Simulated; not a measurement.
**An elementary step**

Start structure (CH10FNSi, singlet), relaxed at PBE0-D4/def2-TZVP:

```tsv
atom	x (Å)	y (Å)	z (Å)
Si1	-1.2515	-0.8160	0.3967
C2	-0.5415	-0.4672	2.0826
H3	-0.2911	-1.5763	-0.4541
H4	-2.5042	-1.6184	0.4719
H5	-1.5791	0.4448	-0.3295
H6	1.6667	1.2528	-2.7618
N7	1.0809	0.8067	-2.0666
H8	1.5790	1.0341	-0.5475
F9	1.8346	1.1426	0.3806
H10	0.3719	0.1210	1.9718
H11	-0.3030	-1.3978	2.6023
H12	-1.2523	0.0932	2.6938
H13	1.0503	-0.1853	-2.2699
H14	0.1393	1.1660	-2.1702
```

The step: CH₆Si ([CH3][SiH3]) + NH₃ + HF → SiH₃F ([F][SiH3]) + CH₄ + NH₃; bonds formed: Si1–F9, C2–H8; bonds broken: Si1–C2, H8–F9. Program: an electronic-structure code. Basis: def2-TZVPP and def2-QZVPP. Cores are frozen in the correlated methods. Extrapolation: Hartree–Fock as exp(−7.88 √X), correlation as X^−2.97. Energies below are by CCSD(T) at an estimated basis limit (MP2 extrapolated from triple and quadruple zeta, plus CCSD(T) − MP2 in triple zeta).

**Question.** What are the electronic barrier and the energy of the step, from the start structure to the end structure? (Judge from chemistry; the value comes from the calculation.)

**Answer.** By the calculation: Barrier 47.61 kcal/mol; step energy -20.50 kcal/mol (downhill); reverse barrier, their difference, 68.12 kcal/mol. Barrier and step energy count from the start structure, the reverse barrier from the end structure.

The saddle point: One imaginary mode of 993i cm⁻¹.
```json
{"pair": "Si1–F9", "start (Å)": "3.66", "saddle (Å)": "2.18", "end (Å)": "1.61"}
{"pair": "C2–H8", "start (Å)": "3.70", "saddle (Å)": "1.38", "end (Å)": "1.09"}
{"pair": "Si1–C2", "start (Å)": "1.86", "saddle (Å)": "2.13", "end (Å)": "3.85"}
{"pair": "H8–F9", "start (Å)": "0.97", "saddle (Å)": "1.17", "end (Å)": "2.72"}
```

Zero-point energy (harmonic, PBE0-D4): ZPE is 69.36 kcal/mol at the start and 69.24 kcal/mol at the saddle, so the barrier goes from 47.61 to 47.49 kcal/mol.

No T1 diagnostic of these runs exceeds 0.011. The start structure is not quite a true minimum (one mode of 37i cm⁻¹).

Labels in which every atom is bracketed show which atoms are joined, not bond orders.

For scale, one of the runs: CCSD(T)/def2-TZVPP, 275 basis functions, launched by `dft run in.yaml --threads 8 --pin off --events-out ev --progress --plain --max-ram 19148MiB`. The run took 5.4 min on 8 CPU threads of an AMD EPYC (shared host), with 7.7 GiB of host memory at its peak.
